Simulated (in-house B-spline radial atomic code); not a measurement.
**Removing one electron from the plutonium ion Pu¹⁶⁺**

Closed shell [Xe] 4f14 5d10. Computed with a B-spline radial code for spherical atoms: Koopmans values of Dirac-Hartree-Fock plus a diagonal self-energy, in second order or with its direct term screened (direct RPA, with the hole-particle interaction, or full time-dependent Hartree-Fock), linearised in energy; no-pair Dirac-Coulomb Hamiltonian, finite nucleus. Shifts add to the Koopmans value (the ΔSCF shift is orbital relaxation alone); the final value takes TDHF screening with Breit and QED.

Command:
```bash
python run_mb.py task.json out
```
Settings (nuclear radius in fm, box in bohr, cutoff in hartree):
```
basis_form          2
Z                   94
core_configuration  [Xe] 4f14 5d10
rms_radius          5.8948
mass_number         244
speed_of_light      137.036
box_radius          5.394
lmax                7
intervals           59
virtual_cutoff      35344.0
```

Time taken, with all properties: 3.7 min on 1 thread of Intel(R) Xeon(R) Platinum 8259CL CPU @ 2.50GHz (shared host).

Energies in eV:

```tsv
subshell	Koopmans	ΔSCF shift	second order	direct RPA	hole-particle	TDHF	Breit + QED	final
5d5/2	390.58	-1.053	?	?	?	?	?	?
5d3/2	401.41	-1.174	0.319	0.491	0.374	0.385	-0.237	401.56
```

(1) What does the self-energy do to 5d5/2?

Answers

(1) It shifts the removal energy by 0.314 eV in second order, 0.502 with direct RPA, 0.395 with the hole-particle term and 0.408 with TDHF screening (quasi-particle weight 0.987); Breit and QED add -0.099 eV. The final value is 390.89 eV, against 389 ± 3 eV (NIST, tabulated theory).
